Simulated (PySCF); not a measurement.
**Computed vibrations of Eu(NC)2**

Eu(NC)2 (singlet in the valence; each metal's 4f electrons, 7 of them, lie in its core potential, out of spins and levels). PySCF 2.14.0, RKS PBE, Eu lcecp-0-SVP with ECP53, N def2-SVP, C def2-SVP; non-relativistic Hamiltonian with scalar-relativistic core potentials where named; density fitting; no spin-orbit coupling. Central differences of gradients.

```xyz
5

Eu    0.0169   -0.1087    0.0000
N    -0.1286    0.8252    2.2896
C     0.0421   -0.2705    2.7270
N    -0.1286    0.8252   -2.2896
C     0.0421   -0.2705   -2.7270
```

Run from Python with OMP_NUM_THREADS=2. Where DIIS fails, smearing, a level shift and second-order steps follow.
It took 59 s on 2 threads of Arm Neoverse N1, with other jobs on the host.

(1) What are the harmonic wavenumbers and infrared intensities?

(2) Is this a minimum?

An lcecp potential fixes the number of 4f electrons, so in runs with it no electron can move into or out of that shell.

Results:

(1) Modes are labelled in C2v; negative numbers are unstable modes, those under 60 cm⁻¹ near the noise; a finer grid moves soft modes by up to 10 cm⁻¹.
| cm⁻¹ | km/mol | symmetry |
| --- | --- | --- |
| -36 | – | a2 |
| 23 | 38.0 | b1 |
| 42 | 36.4 | a1 |
| 143 | 0.0 | a1 |
| 158 | 14.0 | b2 |
| 320 | 3.5 | a1 |
| 333 | 156.4 | b2 |
| 2062 | 34.8 | b2 |
| 2062 | 31.4 | a1 |

(2) Probably not: 1 unstable, though so soft as to be near the noise; the lowest moves the atoms so:
```
Eu   0.00  0.00  0.00
N    0.50  0.08  0.00
C   -0.49 -0.08  0.00
N   -0.50 -0.08  0.00
C    0.49  0.08  0.00
```
